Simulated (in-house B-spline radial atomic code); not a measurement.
**No IX (No8+): [He] 2s1 2p6 3s2 3p6 3d10 4s2 4p6 4d10 4f14 5s2 5p6 5d10 5f9 6s2 6p6 (with a hole in an inner shell)**

Method: Dirac-Hartree-Fock, average of configuration, Fermi nucleus of rms radius 5.89892 fm. Calculated with a radial B-spline atomic code at the basis-set limit.

Z_r = [3n² - l(l+1)]/(2<r>); Z_e = n√(-2ε); the last column is Slater's effective charge. Values are occupation-weighted means over j. An effective charge above Z reflects the relativistic contraction of the inner shells.

```tsv
shell	electrons	ε (eV)	<r> (bohr)	Z_r	Z_e	Slater
1s	2	-151070	0.01162	129.09	105.37	101.70
2s	1	-29969	0.0478	125.52	93.87	98.20
2p	6	-24635	0.04568	109.45	85.10	98.20
3s	2	-8036.2	0.1244	108.48	72.91	91.60
3p	6	-6565	0.1297	96.36	65.90	91.60
3d	10	-5196.6	0.1204	87.20	58.63	81.85
4s	2	-2328.3	0.2676	89.68	52.33	75.25
4p	6	-1832.1	0.289	79.58	46.42	75.25
4d	10	-1314.2	0.3005	69.88	39.31	63.85
4f	14	-835.56	0.2891	62.25	31.35	52.45
5s	2	-665.56	0.5417	69.23	34.97	45.35
5p	6	-498.51	0.6052	60.31	30.27	45.35
5d	10	-312.85	0.6934	49.75	23.98	31.85
6s	2	-200.44	1.119	48.24	23.03	17.60
6p	6	-149.19	1.302	40.72	19.87	17.60
5f	9	-148.59	0.8593	36.66	16.52	22.20
```

The least bound orbital is 6p3/2 at -140.4 eV, and it is also the most diffuse (<r> = 1.358 bohr). The part-filled 2s shell lies below the filled 6p shell in orbital energy.

Spin-orbit splittings of the orbital energies (j = l + 1/2 above j = l - 1/2 when positive): 2p 6554 eV, 3p 1578 eV, 3d 301.3 eV, 4p 439.5 eV, 4d 78.83 eV, 4f 22.32 eV, 5p 117 eV, 5d 18.37 eV, 6p 26.4 eV, 5f 3.319 eV.

For the 1s electron the small component carries 16.3 % of the norm, the zero-frequency Breit interaction raises the level by 718.2 eV, self-energy by 541.3 eV, and vacuum polarisation lowers it by 159.3 eV.

The run behind this needed 1.3 s of wall time on one thread (processor not recorded).
